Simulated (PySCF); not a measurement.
Several molecules and their computed UV-vis stick spectra, shuffled. Level of theory: TDDFT PBE0/def2-SVPD, vertical, gas phase, core orbitals frozen in the response in PySCF 2.14.0, density-fitted response routines. Geometries: PBE0-D3(BJ)/def2-SVP; one conformer of each isolated species. Triplets are in the Tamm–Dancoff approximation.

A. `CC(C)(C)C(=O)F`
B. `[CH3][Mg][F]`
C. `C#C/C=C\O[SiH3]`

Lowest singlet levels (six at most, fewer where fewer were computed) with oscillator strengths:

1. 236 nm (f 0.000); 232 nm (f 0.424); 228 nm (f 0.000); 212 nm (f 0.001); 196 nm (f 0.004); 190 nm (f 0.000)
2. 214 nm (f 0.245); 193 nm (f 0.175 summed over 2 states); 169 nm (f 0.077 summed over 2 states); 169 nm (f 0.010); 152 nm (f 0.014); 148 nm (f 0.155 summed over 2 states) [of 10 roots; the last level is left out, as the window may have cut its degenerate partner]; T1 4.69 eV
3. 208 nm (f 0.003); 153 nm (f 0.010); 153 nm (f 0.003); 151 nm (f 0.044); 149 nm (f 0.004); 138 nm (f 0.001); T1 5.33 eV

Question: Which spectrum belongs to which structure?

Answer: 1 = C, 2 = B, 3 = A.
- A: S1 at 5.97 eV, HOMO→LUMO (96%); Löwdin shares by element: HOMO oxygen 58%, carbon 21% or more, fluorine 8%; LUMO carbon 44% or more, oxygen 33%, fluorine 10%; HOMO -8.74 and LUMO -0.42 eV; point group Cs.
- B: S1 at 5.79 eV, HOMO→LUMO (97%); Löwdin shares by element: HOMO carbon 56%, magnesium 17%, hydrogen 16% or more; LUMO magnesium 73%, carbon 13%, fluorine 8%; HOMO -7.64 and LUMO -0.99 eV; point group C3v.
- C: S1 at 5.25 eV, HOMO→LUMO+1 (92%); Löwdin shares by element: HOMO carbon 79% (atoms not listed hold the other 21%); LUMO carbon 75% (atoms not listed hold the other 25%); HOMO -6.49 and LUMO -0.65 eV.

Run times: 3 timed runs behind this (TDDFT PBE0/def2-SVPD; inputs of 6 to 16 atoms) took 2.7 s to 2.2 min of wall time each, on one thread of Arm Neoverse N1 or Arm Neoverse V1 (where recorded). Some hosts were shared with other jobs.
